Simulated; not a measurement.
**Nudged elastic band run: AlBFH5Si**

Input:

```yaml
crystal:
  periodic: [false, false, false]
  atoms:
    - { symbol: F, position_ang: [-1.193694, -0.943685, 2.654352] }
    - { symbol: Al, position_ang: [-1.420375, 0.061619, 1.394381] }
    - { symbol: B, position_ang: [0.177883, 0.652454, 0.318529] }
    - { symbol: Si, position_ang: [0.955618, -0.280589, -1.220867] }
    - { symbol: H, position_ang: [-2.830657, 0.471204, 1.112982] }
    - { symbol: H, position_ang: [0.734267, 1.64269, 0.613098] }
    - { symbol: H, position_ang: [1.238692, 0.61497, -2.313862] }
    - { symbol: H, position_ang: [0.131724, -1.341784, -1.738772] }
    - { symbol: H, position_ang: [2.206541, -0.876871, -0.819842] }
basis:
  gaussian: { orbitals: STO-3G }
hamiltonian:
  xc: cam_b3lyp
  dispersion: d4
neb:
  order_check: false
  images: 7
  f_tol: 0.03
  max_iterations: 60
  final_atoms:
    - { symbol: F, position_ang: [-1.47332257, -1.4520316, 1.93396363] }
    - { symbol: Al, position_ang: [-1.56490755, -0.2591061, 0.83790705] }
    - { symbol: B, position_ang: [1.64633506, 0.51491832, -0.07643899] }
    - { symbol: Si, position_ang: [0.00835596, -0.17640178, -0.82528864] }
    - { symbol: H, position_ang: [-2.6802599, 0.7195672, 1.00291122] }
    - { symbol: H, position_ang: [1.8523688, 1.66480588, -0.00400727] }
    - { symbol: H, position_ang: [-0.45419032, 0.66126419, -1.90228889] }
    - { symbol: H, position_ang: [0.22027286, -1.48885088, -1.38300802] }
    - { symbol: H, position_ang: [2.44534666, -0.18415723, 0.41624892] }
  initial_path:
    images:
      - { positions_ang: [[-1.193694, -0.943685, 2.654352], [-1.420375, 0.061619, 1.394381], [0.177883, 0.652454, 0.318529], [0.955618, -0.280589, -1.220867], [-2.830657, 0.471204, 1.112982], [0.734267, 1.64269, 0.613098], [1.238692, 0.61497, -2.313862], [0.131724, -1.341784, -1.738772], [2.206541, -0.876871, -0.819842]] }
      - { positions_ang: [[-1.21404802, -1.11294409, 2.40347925], [-1.35715988, 0.0487691, 1.39340444], [0.15359559, 0.69109541, 0.22410646], [1.00539851, -0.30985707, -1.21332043], [-2.65168511, 0.54066189, 1.42866826], [0.5953437, 1.72393855, 0.40234525], [1.42895457, 0.52196331, -2.28904976], [0.17862805, -1.34449859, -1.79003717], [1.86097158, -0.75912049, -0.5595973]] }
      - { positions_ang: [[-1.23440204, -1.28220319, 2.1526065], [-1.29394476, 0.0359192, 1.39242787], [0.12930818, 0.72973682, 0.12968391], [1.05517903, -0.33912515, -1.20577387], [-2.47271323, 0.61011977, 1.74435452], [0.4564204, 1.8051871, 0.1915925], [1.61921714, 0.42895662, -2.26423751], [0.2255321, -1.34721319, -1.84130234], [1.51540217, -0.64136999, -0.29935259]] }
      - { positions_ang: [[-1.25475606, -1.45146228, 1.90173376], [-1.23072964, 0.0230693, 1.39145131], [0.10502078, 0.76837823, 0.03526137], [1.10495954, -0.36839322, -1.1982273], [-2.29374134, 0.67957766, 2.06004078], [0.3174971, 1.88643564, -0.01916025], [1.80947972, 0.33594993, -2.23942527], [0.27243616, -1.34992778, -1.89256751], [1.16983275, -0.52361948, -0.03910789]] }
      - { positions_ang: [[-1.27511008, -1.62072138, 1.65086101], [-1.16751452, 0.0102194, 1.39047474], [0.08073337, 0.80701964, -0.05916118], [1.15474006, -0.39766129, -1.19068073], [-2.11476945, 0.74903554, 2.37572704], [0.1785738, 1.96768419, -0.229913], [1.99974229, 0.24294324, -2.21461302], [0.31934021, -1.35264238, -1.94383267], [0.82426333, -0.40586897, 0.22113681]] }
      - { positions_ang: [[-1.3246632, -1.57854893, 1.72163667], [-1.26686278, -0.05711198, 1.25233282], [0.47213379, 0.73399431, -0.06348063], [0.86814403, -0.34234641, -1.09933271], [-2.25614207, 0.74166846, 2.03252309], [0.59702255, 1.89196461, -0.17343657], [1.38625914, 0.34752348, -2.13653199], [0.29457337, -1.3866945, -1.80362651], [1.22953416, -0.35044104, 0.26991484]] }
      - { positions_ang: [[-1.37421633, -1.53637649, 1.79241232], [-1.36621104, -0.12444335, 1.11419089], [0.86353421, 0.66096898, -0.06780008], [0.58154801, -0.28703153, -1.00798469], [-2.39751468, 0.73430137, 1.68931913], [1.0154713, 1.81624503, -0.11696014], [0.77277599, 0.45210372, -2.05845096], [0.26980654, -1.42074663, -1.66342035], [1.634805, -0.2950131, 0.31869287]] }
      - { positions_ang: [[-1.42376945, -1.49420404, 1.86318798], [-1.4655593, -0.19177472, 0.97604897], [1.25493464, 0.58794365, -0.07211953], [0.29495199, -0.23171666, -0.91663667], [-2.53888729, 0.72693429, 1.34611517], [1.43392005, 1.74052545, -0.06048371], [0.15929283, 0.55668395, -1.98036993], [0.2450397, -1.45479876, -1.52321418], [2.04007583, -0.23958517, 0.36747089]] }
      - { positions_ang: [[-1.47332257, -1.4520316, 1.93396363], [-1.56490755, -0.2591061, 0.83790705], [1.64633506, 0.51491832, -0.07643899], [0.00835596, -0.17640178, -0.82528864], [-2.6802599, 0.7195672, 1.00291122], [1.8523688, 1.66480588, -0.00400727], [-0.45419032, 0.66126419, -1.90228889], [0.22027286, -1.48885088, -1.38300802], [2.44534666, -0.18415723, 0.41624892]] }
```

Run as:

```bash
$ dft run input.yaml --threads 1 --pin off --max-ram 2048MiB --backend cpu --events-out ev --progress --plain --runs-dir out
```

Output, in part (warnings, iteration lines, the closing report on the highest movable image, with atoms numbered from 0):

```
NEB end point (image 0): max|allowed force component| = 1.442e-2 eV/Å (the criterion of neb.relax_end_points is 1.000e-2)
NEB end point (image 8): max|allowed force component| = 2.110e-2 eV/Å (the criterion of neb.relax_end_points is 1.000e-2)
NEB iter   1: max|band force component| = 2.725e1 eV/Å  barrier→ = 11.4845 eV  barrier← = 11.9990 eV  Δτ_max = 0.2000 Å  (205 SCF iters)
NEB iter   2: max|band force component| = 1.285e1 eV/Å  barrier→ = 4.6077 eV  barrier← = 5.1221 eV  Δτ_max = 0.2000 Å  (204 SCF iters)
NEB iter   3: max|band force component| = 5.727e0 eV/Å  barrier→ = 1.7535 eV  barrier← = 2.2679 eV  Δτ_max = 0.2000 Å  (198 SCF iters)
NEB iter   4: max|band force component| = 2.389e0 eV/Å  barrier→ = 1.0067 eV  barrier← = 1.5212 eV  Δτ_max = 0.1996 Å  (195 SCF iters)
NEB iter   5: max|band force component| = 8.035e-1 eV/Å  barrier→ = 0.9713 eV  barrier← = 1.4857 eV  Δτ_max = 0.1999 Å  (188 SCF iters)
NEB iter   6: max|band force component| = 1.051e0 eV/Å  barrier→ = 1.0049 eV  barrier← = 1.5193 eV  Δτ_max = 0.1006 Å  (183 SCF iters)
NEB iter   7: max|band force component| = 1.022e0 eV/Å  barrier→ = 0.9682 eV  barrier← = 1.4827 eV  Δτ_max = 0.1001 Å  (179 SCF iters)
NEB iter   8: max|band force component| = 1.115e0 eV/Å  barrier→ = 0.8800 eV  barrier← = 1.3944 eV  Δτ_max = 0.1003 Å  (174 SCF iters)
NEB iter   9: max|band force component| = 1.076e0 eV/Å  barrier→ = 0.8252 eV  barrier← = 1.3396 eV  Δτ_max = 0.1005 Å  (175 SCF iters)
NEB iter  10: max|band force component| = 1.409e0 eV/Å  barrier→ = 0.8339 eV  barrier← = 1.3484 eV  Δτ_max = 0.1988 Å  (180 SCF iters)
NEB iter  11: max|band force component| = 1.160e0 eV/Å  barrier→ = 0.8802 eV  barrier← = 1.3947 eV  Δτ_max = 0.2000 Å  (189 SCF iters)
NEB iter  12: max|band force component| = 1.014e0 eV/Å  barrier→ = 0.8628 eV  barrier← = 1.3773 eV  Δτ_max = 0.1998 Å  (189 SCF iters)
NEB iter  13: max|band force component| = 4.571e0 eV/Å  barrier→ = 1.7386 eV  barrier← = 2.2531 eV  Δτ_max = 0.0817 Å  (183 SCF iters)
NEB iter  14: max|band force component| = 2.022e0 eV/Å  barrier→ = 1.1589 eV  barrier← = 1.6734 eV  Δτ_max = 0.1981 Å  (171 SCF iters)
NEB iter  15: max|band force component| = 1.185e0 eV/Å  barrier→ = 0.9708 eV  barrier← = 1.4852 eV  Δτ_max = 0.1897 Å  (178 SCF iters)
NEB iter  16: max|band force component| = 5.263e-1 eV/Å  barrier→ = 0.8278 eV  barrier← = 1.3422 eV  Δτ_max = 0.1941 Å  (178 SCF iters)
NEB iter  17: max|band force component| = 6.823e-1 eV/Å  barrier→ = 0.7630 eV  barrier← = 1.2775 eV  CI = image 2  Δτ_max = 0.1985 Å  (176 SCF iters)
NEB iter  18: max|band force component| = 3.452e-1 eV/Å  barrier→ = 0.8369 eV  barrier← = 1.3514 eV  CI = image 2  Δτ_max = 0.1590 Å  (177 SCF iters)
NEB iter  19: max|band force component| = 2.570e-1 eV/Å  barrier→ = 0.7813 eV  barrier← = 1.2958 eV  CI = image 2  Δτ_max = 0.1013 Å  (168 SCF iters)
NEB iter  20: max|band force component| = 1.846e-1 eV/Å  barrier→ = 0.7671 eV  barrier← = 1.2815 eV  CI = image 2  Δτ_max = 0.0254 Å  (173 SCF iters)
NEB iter  21: max|band force component| = 1.336e-1 eV/Å  barrier→ = 0.7641 eV  barrier← = 1.2785 eV  CI = image 2  Δτ_max = 0.0498 Å  (167 SCF iters)
NEB iter  22: max|band force component| = 7.450e-2 eV/Å  barrier→ = 0.7623 eV  barrier← = 1.2768 eV  CI = image 2  Δτ_max = 0.0495 Å  (169 SCF iters)
NEB iter  23: max|band force component| = 8.891e-2 eV/Å  barrier→ = 0.7618 eV  barrier← = 1.2763 eV  CI = image 2  Δτ_max = 0.0248 Å  (166 SCF iters)
NEB iter  24: max|band force component| = 4.413e-2 eV/Å  barrier→ = 0.7616 eV  barrier← = 1.2761 eV  CI = image 2  Δτ_max = 0.0495 Å  (162 SCF iters)
NEB iter  25: max|band force component| = 2.420e-2 eV/Å  barrier→ = 0.7615 eV  barrier← = 1.2760 eV  CI = image 2  Δτ_max = 0.0000 Å  (325 SCF iters)
Total energy: -17726.81430202 eV, -651.4484099328 hartree
Atom 0 at    -0.999323    -1.363428     2.190737 Å, force    -0.002844     0.006654    -0.004367 eV/Å
Atom 1 at    -1.255163     0.015005     1.363333 Å, force     0.006307    -0.014107     0.000750 eV/Å
Atom 2 at     0.150238     0.697972     0.112439 Å, force     0.001700    -0.002962     0.005214 eV/Å
Atom 3 at     0.666421    -0.134640    -1.446220 Å, force     0.005244    -0.002183    -0.013395 eV/Å
Atom 4 at    -2.581301     0.663217     1.604586 Å, force    -0.003328     0.007608     0.004734 eV/Å
Atom 5 at     0.749465     1.671315     0.340089 Å, force    -0.004555     0.002755     0.003004 eV/Å
Atom 6 at     1.757606     0.272875    -2.294800 Å, force     0.000079    -0.000808     0.000330 eV/Å
Atom 7 at     0.210655    -1.443673    -1.836495 Å, force    -0.000041    -0.001422     0.002465 eV/Å
Atom 8 at     1.301402    -0.378637    -0.033670 Å, force    -0.002562     0.004466     0.001266 eV/Å
Dipole moment:     0.113319    -0.067574    -0.317771 e Å
```

The forces met the threshold. A vibrational analysis at the climbing image gives one clearly imaginary mode, 527i cm⁻¹: a first-order saddle point. The orbitals stay closed-shell, which can raise the energy where a bond breaks towards radicals; this wasn't checked here. Limits of this set-up: minimal basis.

Final band (atoms are numbered from 1 in the order of the input):

| image | path coordinate (Å) | energy (eV) | Al2–B3 (Å) | Si4–H9 (Å) | Al2–Si4 (Å) |
| --- | --- | --- | --- | --- | --- |
| 0 | 0.00 | 0.00 | 2.02 | 1.44 | 3.55 |
| 1 | 1.08 | 0.07 | 2.02 | 1.44 | 3.48 |
| 2 | 2.15 | 0.76 | 2.00 | 1.57 | 3.41 |
| 3 | 3.00 | 0.76 | 2.00 | 2.07 | 3.36 |
| 4 | 3.84 | 0.38 | 2.02 | 2.41 | 3.18 |
| 5 | 4.68 | 0.01 | 2.07 | 2.56 | 2.86 |
| 6 | 5.53 | -0.23 | 2.52 | 2.64 | 2.38 |
| 7 | 6.37 | -0.44 | 3.03 | 2.70 | 2.30 |
| 8 | 7.22 | -0.51 | 3.43 | 2.74 | 2.29 |

Run time: 2.8 min on 1 thread of Intel(R) Xeon(R) 6975P-C (Granite Rapids), on a shared host, peak memory 0.12 GiB.
